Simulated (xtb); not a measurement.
xtb input:

```bash
xtb mol.xyz --gfn 2 --sp --chrg 0 --uhf 2
```
mol.xyz:
```
16

C     -2.37148167     0.76072786     0.10889863
C     -1.28788513     0.64699674     0.87228624
C     -0.81706737     1.75712157     1.76846344
C     -0.46711279    -0.61088576     0.89820084
Se     0.70017178    -0.87693229    -0.68921080
C      1.55571481     0.88506477    -0.73533769
H     -2.69439792    -0.04602210    -0.53737766
H     -2.95985938     1.66913515     0.09408371
H      0.21948570     2.02705373     1.55121103
H     -0.84435238     1.44429897     2.81658130
H     -1.43517504     2.64790310     1.66091026
H     -1.09481886    -1.50046316     0.88488146
H      0.16821295    -0.65206870     1.78090704
H      0.80531758     1.65923134    -0.87570153
H      2.12826016     1.05998079     0.17290751
H      2.22847978     0.87249744    -1.59030504
```

**Question.** Predict the final energy.

**Answer.** -18.79642 Eh (GFN2-xTB).
